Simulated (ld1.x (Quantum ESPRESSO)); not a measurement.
**Reading a pseudo-wave (francium (Fr))**

Columns: radius, all-electron u(r) and pseudo u(r) of the 7p shell (level -0.61 eV) of francium in the configuration [Rn] 7s1 7p0; PBE, scalar-relativistic, TM semilocal scheme, ld1.x (Quantum ESPRESSO) 7.5.

```json
{"r (bohr)": "0.208", "all-electron": "0.0205", "pseudo": "-0.0060"}
{"r (bohr)": "0.415", "all-electron": "0.0065", "pseudo": "-0.0225"}
{"r (bohr)": "0.622", "all-electron": "-0.0774", "pseudo": "-0.0455"}
{"r (bohr)": "0.830", "all-electron": "-0.0549", "pseudo": "-0.0696"}
{"r (bohr)": "1.038", "all-electron": "0.0165", "pseudo": "-0.0895"}
{"r (bohr)": "1.245", "all-electron": "0.0826", "pseudo": "-0.1014"}
{"r (bohr)": "1.453", "all-electron": "0.1250", "pseudo": "-0.1048"}
{"r (bohr)": "1.660", "all-electron": "0.1420", "pseudo": "-0.1014"}
{"r (bohr)": "1.868", "all-electron": "0.1383", "pseudo": "-0.0941"}
{"r (bohr)": "2.075", "all-electron": "0.1199", "pseudo": "-0.0862"}
{"r (bohr)": "2.282", "all-electron": "0.0916", "pseudo": "-0.0799"}
{"r (bohr)": "2.490", "all-electron": "0.0574", "pseudo": "-0.0766"}
{"r (bohr)": "2.698", "all-electron": "0.0203", "pseudo": "-0.0772"}
{"r (bohr)": "2.905", "all-electron": "-0.0176", "pseudo": "-0.0824"}
{"r (bohr)": "3.113", "all-electron": "-0.0550", "pseudo": "-0.0930"}
{"r (bohr)": "3.320", "all-electron": "-0.0910", "pseudo": "-0.1096"}
{"r (bohr)": "3.528", "all-electron": "-0.1252", "pseudo": "-0.1319"}
{"r (bohr)": "3.735", "all-electron": "-0.1570", "pseudo": "-0.1585"}
{"r (bohr)": "3.943", "all-electron": "-0.1867", "pseudo": "-0.1868"}
{"r (bohr)": "4.150", "all-electron": "-0.2138", "pseudo": "-0.2138"}
{"r (bohr)": "4.358", "all-electron": "-0.2387", "pseudo": "-0.2387"}
{"r (bohr)": "4.565", "all-electron": "-0.2611", "pseudo": "-0.2611"}
{"r (bohr)": "4.773", "all-electron": "-0.2814", "pseudo": "-0.2814"}
{"r (bohr)": "4.980", "all-electron": "-0.2994", "pseudo": "-0.2994"}
{"r (bohr)": "5.188", "all-electron": "-0.3154", "pseudo": "-0.3154"}
{"r (bohr)": "5.395", "all-electron": "-0.3293", "pseudo": "-0.3293"}
```

(1) How many radial nodes do the two functions have?

(2) At about which radius was the pseudo-wave matched?

(3) Is the pseudo-wave norm-conserving?

## Answers

(1) The all-electron 7p function has n − l − 1 = 5 (the table is too coarse to show those close to the nucleus); the pseudo-wave has 0, since the states of the same l below it are removed with the core.

(2) 4.15 bohr. The columns agree to 0.0005 from 3.94 bohr on; several derivatives are matched, so the curves merge somewhat inside the radius.

(3) Yes: the TM semilocal scheme keeps the norm inside the radius equal to the all-electron one, which fixes the energy derivative of the logarithmic derivative at the level.

Run time: the calculation behind this took 1.2 s (wall time) on one thread (processor not recorded).
